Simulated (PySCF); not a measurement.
# Choosing a basis for TDDFT

Species: CH5NOSi.
SMILES: `C=N[SiH2]O`

TDDFT with PBE0 (PySCF), vertical singlets, core orbitals frozen in the response, spherical d and f functions. Isolated species at its PBE0-D3(BJ)/def2-SVP geometry (one conformer only).

```tsv
basis	functions	diffuse	S1 (eV)	S2 (eV)	S3 (eV)	S4 (eV)	S5 (eV)	LUMO (eV)	α (au)
6-31G*	70	no	4.20	6.73	6.93	7.64	7.73	-0.69	40.2
def2-SVP	85	no	4.10	6.62	7.11	7.59	7.70	-0.86	42.3
6-31+G*	86	yes	4.12	6.23	6.50	6.59	7.17	-1.12	46.9
def2-SVPD	127	yes	4.07	6.49	6.56	6.79	7.52	-1.13	51.2
aug-cc-pVDZ	141	yes	4.06	6.11	6.23	6.51	6.91	-1.14	52.6
def2-TZVP	160	no	4.07	6.56	6.60	7.16	7.53	-1.07	48.1
def2-TZVPD	202	yes	4.05	6.27	6.49	6.53	7.22	-1.15	52.1
```

Q: How much do these states and the polarisability depend on the basis?

A: States are compared by their number. Against the largest diffuse basis here (def2-TZVPD, itself not a converged limit), sets without diffuse functions differ by up to 0.16 eV in S1 and 0.52 eV in S5; the smaller diffuse sets differ by up to 0.07 and 0.30 eV. State by state, the largest deviation of a set without diffuse functions is S1 0.16, S2 0.46, S3 0.62, S4 1.11, S5 0.52 eV. The same number needn't mean the same state in each row. Against def2-TZVPD the polarisability deviates by -23% in 6-31G*, -19% in def2-SVP, -10% in 6-31+G*, -2% in def2-SVPD, +1% in aug-cc-pVDZ, -8% in def2-TZVP. A single + in a Pople set puts diffuse functions on heavy atoms only.

Wall time of the runs with 9 atoms in the input: TDDFT PBE0/6-31G*, 4.7 s; TDDFT PBE0/def2-SVP, 5.8 s; TDDFT PBE0/6-31+G*, 6.1 s; TDDFT PBE0/def2-SVPD, 14 s; TDDFT PBE0/aug-cc-pVDZ, 16 s; TDDFT PBE0/def2-TZVP, 21 s; TDDFT PBE0/def2-TZVPD, 29 s. They ran on one thread of Arm Neoverse V1. Each time covers all that its run computed. The hosts were shared with other jobs, which can slow a run.
